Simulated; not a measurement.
Telling isomers of C2H4Ga apart by their spectra

These gas-phase data were calculated for one isomer of C2H4Ga at PBE0-D3(BJ)/def2-SVP (harmonic, unscaled wavenumbers; equilibrium rotational constants with average atomic masses):

| Quantity | Value |
| --- | --- |
| rotational constants | 44.7, 3.356, 3.183 GHz |
| all wavenumbers above 1500 cm⁻¹ | 3109, 3086, 3064, 2999 |

Candidates:

(1) `C[CH][Ga]`, a doublet
(2) `C=[CH][GaH]`, a doublet

Q: Which structure fits?

A: Candidate (1). No mode falls between 1700 and 2150 cm⁻¹, where the Ga–H stretch of (2) would stand.

The same quantities for all candidates:

|  | rotational constants (GHz) | wavenumbers above 1500 cm⁻¹ | E above the lowest, PBE0-D3(BJ)/def2-SVP (kcal/mol) |
| --- | --- | --- | --- |
| (1) | 44.7, 3.356, 3.183 | 3109, 3086, 3064, 2999 | 0.0 |
| (2) | 47.6, 3.886, 3.593 | 3217, 3139, 3120, 1824, 1658 | 5.5 |

Harmonic stretches to hydrogen usually lie a few per cent above observed fundamentals. Each candidate is one conformer. Open shells are spin-unrestricted. Programs: an electronic-structure code.

Run times: 4 timed runs behind this (inputs of 7 atoms) took 19 to 69 s of wall time each, on one thread of Intel Xeon 6975P-C (Granite Rapids). The hosts were shared, so the times are rough. The program was a development build.
